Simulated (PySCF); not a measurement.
2-(furan-2-yl)-1,3,4-oxadiazole (C6H4N2O2), SMILES c1coc(-c2nnco2)c1.

The structure is a stationary point at PBE0-D3(BJ)/def2-SVP. The values are those of a single conformer.

Two levels are set side by side: PBE/def2-SVP (PySCF) and CAM-B3LYP/def2-SVP (PySCF). Same geometry, gas phase. Differences are taken from unrounded values.

| quantity | CAM-B3LYP |
|---|---|
| orbital gap (eV) | 7.72 |
| highest occupied level (eV) | -7.93 |
| lowest empty level (eV) | -0.22 |
| dipole moment (D) | 4.15 |
| mean polarisability (bohr³) | 76.7 |

Problem. What does PBE give, and how far is it from CAM-B3LYP? (Estimate from the structure and the level; the computed values follow.)

Solution. 
| quantity | PBE | PBE minus CAM-B3LYP |
|---|---|---|
| orbital gap (eV) | 3.61 | -4.11 |
| highest occupied level (eV) | -5.78 | 2.16 |
| lowest empty level (eV) | -2.17 | -1.95 |
| dipole moment (D) | 4.01 | -0.14 |
| mean polarisability (bohr³) | 81.3 | 4.5 |

Without exact exchange PBE keeps part of each electron's self-repulsion, which lifts occupied levels and narrows the gap. Loosely held outer electrons make PBE densities more polarisable. Differences between two approximate levels are no errors against the true value.

Rough cost on one machine, each run with all the roots and properties that it gave: CAM-B3LYP against PBE within a factor of 2.
